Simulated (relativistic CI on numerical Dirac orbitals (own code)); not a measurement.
Computed by Dirac-Coulomb-Breit CI, orbitals from a KLI potential per configuration, model QED (radiative potential, 1s self-energy scaled to tabulated hydrogen-like ionisation energies up to Z = 110 and extrapolated), unscaled Slater integrals (own radial code, finite nucleus).

The strongest absorption lines from the ground level of an ion, among the configurations computed and to levels below about 922 eV (vacuum wavelength in nm, gf): 1.7760 (0.0095), 2.1012 (0.09), 2.1681 (1.8e-05), 2.2201 (0.00026), 2.2383 (0.0001), 2.2448 (6), 2.3388 (1.3), 2.5990 (2e-05).

Q: Which ion is it?
A. Fl56+
B. Rf46+
C. Mt51+
D. Fl58+

A: A. Fl56+ has 58 electrons and the ground level 4s²4p⁶4d¹⁰4f¹² ³H6; the strongest line goes to 4s²4p⁶4d⁹4f¹³ ³G°5. The pattern of lines fixes the number of electrons, and along that sequence the line energies rise steadily with the charge (about as its square where n changes within one kind of shell, about linearly where n is kept but much faster in heavy ions where fine structure, which grows about as Z⁴, sets the gap, and irregularly where shells cross), which fixes Z. Configurations outside the model, such as inner-shell arrays, can give stronger lines. At this charge energies of transitions that change n are usually good to better than 1 %, and those within a shell (Δn = 0) to a few per cent.

LS names give the leading component of a level, which can be under half, so a name can repeat, a term be missing and a line seem to break the LS rules.

Time and hardware: the calculation behind this took 3 s of wall time on one thread (processor not recorded).
